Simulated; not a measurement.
Results at the PBE0-D4/def2-TZVP geometry: HOMO energy (B3LYP/def2-TZVPP) -7.77 eV; LUMO energy (PBE/def2-TZVPP) -1.41 eV; HOMO energy (PBE0/def2-TZVPP) -8.00 eV.

Each molecule was computed in one conformer, which needn't be the lowest.

Which molecule gave them?
A. `IC1CCO1`
B. `C=[CH][GeH2][OH]`
C. `FCOB[SiH3]`
D. `NC[SiH](Cl)I`

B. The others give `FCOB[SiH3]`: -7.78, -2.39, -7.97; `NC[SiH](Cl)I`: -6.99, -1.35, -7.22; `IC1CCO1`: -6.92, -1.73, -7.16.

B3LYP here is the variant with VWN-RPA as its local correlation; programs differ in this.

Wall times of runs on species here: PBE0-D4/def2-TZVP vibrational analysis (2 runs), 2.7 to 2.8 min each. They ran on 4 threads of Arm Neoverse V2 or virtual AMD Turin. Shared hosts; development build.
